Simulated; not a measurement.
Gas-phase electronic energies from the program, PBE0-D4/def2-TZVP geometries. CCSD(T)/CBS is the MP2 limit (def2-TZVPP, def2-QZVPP) plus CCSD(T) − MP2 in def2-TZVPP, frozen cores. DFT in def2-TZVPP. B3LYP here is the variant with VWN-RPA as its local correlation; programs differ in this. Each species was taken in one conformer, which may not be the lowest.

Reaction (formal exchange of groups at the Si–O bond): `CBO[SiH](N)F` + `[SiH3][SiH3]` → `N[SiH](F)[SiH2][SiH3]` + `CBO`

`CBO[SiH](N)F`:

Z-matrix (Å, degrees):
```
C
B 1 1.558
H 1 1.091 2 113.8
H 1 1.096 2 110.0 3 122.5
H 1 1.096 2 109.8 3 -122.2
O 2 1.358 1 120.6 3 0.3
H 2 1.207 1 121.1 3 -179.5
Si 6 1.638 2 132.5 1 177.4
N 8 1.688 6 106.4 2 143.0
F 8 1.596 6 105.9 2 -95.2
H 8 1.474 6 113.6 2 20.5
H 9 1.007 8 121.2 6 34.5
H 9 1.006 8 121.7 6 -172.3
```

`[SiH3][SiH3]`:

```xyz
8

Si    0.235   -0.665   -0.932
Si   -0.235    0.665    0.932
H     0.546   -2.057   -0.507
H    -0.935   -0.699   -1.850
H     1.405   -0.121   -1.672
H     0.934    0.696    1.852
H    -1.407    0.123    1.670
H    -0.543    2.057    0.508
```

`N[SiH](F)[SiH2][SiH3]`:

Z-matrix (Å, degrees):
```
Si
F 1 1.610
Si 1 2.339 2 108.4
N 1 1.701 2 114.1 3 -120.6
H 1 1.484 2 105.4 3 122.4
Si 3 2.338 1 109.1 2 172.9
H 3 1.492 1 109.3 2 -67.8
H 3 1.489 1 110.6 2 51.3
H 4 1.007 1 121.7 2 -78.1
H 4 1.006 1 122.1 2 76.1
H 6 1.488 3 110.0 1 -55.0
H 6 1.487 3 109.6 1 64.3
H 6 1.488 3 111.3 1 -175.4
```

`CBO`:

```xyz
8

C    -0.152   -0.683   -0.723
B    -0.085    0.486    0.305
O     0.846    0.453    1.292
H     0.595   -1.459   -0.546
H    -0.024   -0.298   -1.741
H    -1.147   -1.142   -0.710
H    -0.840    1.426    0.251
H     0.806    1.217    1.872
```

| level | ΔE (kJ/mol) |
| --- | --- |
| PBE0-D4 | 95.3 |
| B3LYP-D4 | 110.8 |
| ωB97X-V | 109.8 |
| B3LYP | 114.3 |
| MP2/def2-TZVPP | 118.5 |
| CCSD/def2-TZVPP | 119.1 |
| HF/def2-QZVPP | 146.4 |
| SCS-MP2/def2-QZVPP | 122.9 |

Q: What does CCSD(T)/CBS give? (Best estimate.)

A: The calculation gave: +113.3 kJ/mol. The listed levels differ from it by -18.0, -2.5, -3.5, 1.0, 5.2, 5.8, 33.1, 9.6 kJ/mol.

Largest T1 diagnostic among the species: 0.013.

From PBE to PBE0 (25 % exact exchange), in def2-TZVPP and without D4, ΔE moves by +10.5 kJ/mol. In def2-TZVPP, CCSD(T) changes the Hartree–Fock value by −29.4 kJ/mol (the triples alone add −4.5 kJ/mol) and MP2 changes it by −25.5 kJ/mol. The D4 term adds −3.5 kJ/mol with B3LYP and −2.1 kJ/mol with PBE0; it sums over pairs of atoms, weighted by their polarisabilities, and B3LYP, whose exchange is more repulsive, gets the larger term.

CCSD(T)/CBS has its own doubt, a few kJ/mol and more with outer-core shells, so smaller differences from it don't rank the levels.

Wall-clock times of runs on species here (8 to 13 atoms): PBE0-D4/def2-TZVPP single point (4 runs), 1.2 to 3.2 s each on 2 to 4 threads, plus one NVIDIA H100 GPU for one of the runs; wB97X-V/def2-TZVPP single point (4 runs), 2.2 to 6.5 s each on 2 to 4 threads, plus one NVIDIA H100 GPU for one of the runs; CCSD(T)/def2-TZVPP single point (4 runs), 4.2 s to 2.7 min each on 2 to 4 threads, plus one NVIDIA H100 GPU for one of the runs; PBE0-D4/def2-TZVP vibrational analysis (2 runs), 20 to 39 s each on 2 threads. They ran on AMD EPYC 7R13 or Intel Xeon Platinum 8488C (where recorded). Some hosts and some GPUs were shared, so the times are rough. The program was a development build.
